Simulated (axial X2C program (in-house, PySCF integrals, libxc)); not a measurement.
## Potential curves of RfH, two-component

All values were computed with an in-house all-electron X2C program for linear molecules (integrals from PySCF). Two-component (2c) means X2C with spin–orbit coupling and atomic mean-field two-electron Coulomb and Gaunt terms. Basis: Rf dyall-cv3z [15s16p12d9f4g], H dyall-v3z [6s2p1d] (cores contracted in-house); Gaussian nuclei, density fitting, unrestricted open shells. Masses: Rf 267 u (mass number), H 1.008 u.

State: Ω = 3/2 (⟨Sz⟩ = -0.35, ⟨Lz⟩ = 1.85 at LDA). Energies in kJ/mol from the fragments at the same level (Rf + H). Fits are polynomials in 1 − R0/R over 0.85 to 1.23 times the lowest point R0.

```json
{"R (Å)": "1.6347", "LDA": "-260.75", "PBE0": "-231.05"}
{"R (Å)": "1.7099", "LDA": "-280.02", "PBE0": "-252.36"}
{"R (Å)": "1.7663", "LDA": "-288.26", "PBE0": "-261.87"}
{"R (Å)": "1.8226", "LDA": "-292.27", "PBE0": "-266.96"}
{"R (Å)": "1.8790", "LDA": "-292.87", "PBE0": "-268.44"}
{"R (Å)": "1.9448", "LDA": "-290.12", "PBE0": "-266.51"}
{"R (Å)": "2.0105", "LDA": "-284.49", "PBE0": "-261.47"}
{"R (Å)": "2.0951", "LDA": "-274.09", "PBE0": "-251.55"}
{"R (Å)": "2.1984", "LDA": "-258.11", "PBE0": "-235.75"}
{"R (Å)": "2.3487", "LDA": "-231.26", "PBE0": "-208.49"}
```

Occupations by symmetry block were frozen at the best pattern of an incomplete PBE0 search. Dissociation energies refer to the lowest single-determinant-based atoms at the same level and basis. Density functionals use the spin component along the axis (collinear). Other states lie close and PBE0, whose exact exchange favours high spin, may order them wrongly; the determinant shown need not be the ground state. The nearest other 2c determinant of the search, Ω = 1/2, lies 0.22 eV up at the distance of the search. The functionals have no current-density term, which raises determinants with orbital currents, atoms included.

What are Re, ωe and De at the LDA level?

At LDA, 2c: Re = 1.861 Å, ωe ≈ 1610 cm⁻¹, De = 3.04 eV to Rf + H; Be follows as 4.85 cm⁻¹.

Fit the PBE0 curve near its minimum: give the equilibrium distance, the harmonic wavenumber and the well depth.

At PBE0, 2c: Re = 1.877 Å, ωe ≈ 1610 cm⁻¹, De = 2.78 eV to Rf + H; Be follows as 4.76 cm⁻¹.

Timing: of two timed runs behind this (inputs of 2 atoms), the shorter took 3.3 s of wall time and the longer 13 s, on one thread of AMD EPYC 9B45 (Zen 5). The hosts were shared with other jobs.
